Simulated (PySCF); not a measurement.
All of these have the formula CH9NOSi2. Theory: TDDFT wB97X-D/def2-SVPD, vertical, gas phase, core orbitals frozen in the response (PySCF). Geometries: PBE0-D3(BJ)/def2-SVP; one conformer of each isolated species. Triplets are in the Tamm–Dancoff approximation.

A. `CN([SiH3])[SiH2]O`
B. `C[Si@H](N)O[SiH3]`
C. `CO[Si@H](N)[SiH3]`
D. `CN[SiH2]O[SiH3]`

Lowest singlet levels (six at most, fewer where fewer were computed) with oscillator strengths:

1. 192 nm (f 0.005); 173 nm (f 0.068); 169 nm (f 0.012); 166 nm (f 0.023); 159 nm (f 0.024); 157 nm (f 0.007); T1 6.22 eV
2. 187 nm (f 0.036); 173 nm (f 0.058); 167 nm (f 0.031); 163 nm (f 0.006); 160 nm (f 0.016); 157 nm (f 0.003); T1 6.15 eV
3. 192 nm (f 0.012); 170 nm (f 0.044); 165 nm (f 0.033); 164 nm (f 0.001); 157 nm (f 0.005); 155 nm (f 0.002); T1 6.25 eV
4. 179 nm (f 0.069); 164 nm (f 0.000); 158 nm (f 0.011); 150 nm (f 0.024); 150 nm (f 0.028); 148 nm (f 0.043); T1 6.67 eV

Question: Match each spectrum to its molecule.

Answer: 1 = A, 2 = C, 3 = D, 4 = B.
- A: S1 at 6.45 eV, HOMO→LUMO (71%), HOMO→LUMO+1 (25%); Löwdin shares by element: HOMO nitrogen 54%, silicon 14%, carbon 10% (atoms not listed hold the other 22%); LUMO silicon 34%, oxygen 19%, hydrogen 10% or more (atoms not listed hold the other 37%); HOMO -9.07 and LUMO 1.75 eV.
- B: S1 at 6.94 eV, HOMO→LUMO (75%), HOMO→LUMO+3 (15%); Löwdin shares by element: HOMO nitrogen 66%, hydrogen 13% or more, oxygen 11%; LUMO silicon 44%, nitrogen 7%, hydrogen 7% or more (atoms not listed hold the other 42%); HOMO -9.63 and LUMO 1.87 eV.
- C: S1 at 6.63 eV, HOMO→LUMO (86%); Löwdin shares by element: HOMO nitrogen 41%, silicon 26%, oxygen 14% (atoms not listed hold the other 20%); LUMO silicon 43%, nitrogen 10%, hydrogen 9% or more (atoms not listed hold the other 38%); HOMO -9.47 and LUMO 1.72 eV.
- D: S1 at 6.46 eV, HOMO→LUMO (64%), HOMO→LUMO+2 (15%), HOMO→LUMO+1 (12%); Löwdin shares by element: HOMO nitrogen 59%, carbon 13%, silicon 6% or more, hydrogen 6% or more (atoms not listed hold the other 16%); LUMO silicon 43%, oxygen 9%, hydrogen 8% or more (atoms not listed hold the other 40%); HOMO -9.00 and LUMO 1.84 eV.
A and D have S1 within 0.01 eV of each other; their strongest listed levels stand at 7.17 eV (f 0.068) and 7.29 eV (f 0.044).

Without π bonds the low states are Rydberg-like; a valence basis with one diffuse set may place them up to an eV too high.

Run times: 4 timed runs behind this (TDDFT wB97X-D/def2-SVPD; inputs of 14 atoms) took 37 s to 2.7 min of wall time each, on one thread of Arm Neoverse V1 or Arm Neoverse V2. The hosts were shared with other jobs, which can slow a run.
